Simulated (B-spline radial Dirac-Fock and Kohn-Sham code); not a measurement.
# Elastic scattering of 31.1 keV positrons by neutral rutherfordium

The computed values come from an atomic code on a B-spline grid: relativistic (Dirac) partial waves in the static field of the Dirac-Fock atom, without polarisation or absorption potentials.

| θ (°) | dσ/dΩ (a₀²/sr) |
| --- | --- |
| 0 | 663 |
| 1 | 311 |
| 2 | 106 |
| 3 | 44.6 |
| 5 | 11.1 |
| 7 | 3.99 |
| 10 | 1.34 |
| 15 | 0.375 |
| 20 | 0.146 |
| 25 | 0.0716 |
| 30 | 0.0398 |
| 40 | 0.0154 |
| 50 | 0.00726 |
| 60 | 0.00395 |
| 70 | 0.00239 |
| 80 | 0.00157 |
| 90 | 0.00110 |
| 100 | 0.000816 |
| 110 | 0.000634 |
| 120 | 0.000514 |
| 130 | 0.000433 |
| 140 | 0.000377 |
| 150 | 0.000339 |
| 160 | 0.000315 |
| 170 | 0.000302 |
| 180 | 0.000297 |

The total elastic cross section is 2.05 a₀², the first transport cross section 0.0266 a₀² and the second, weighted with (3/2) sin²θ, 0.0604 a₀². The mean deflection is ⟨1 − cos θ⟩ = 0.0130, and 0.18 % of the collisions scatter beyond 90°.
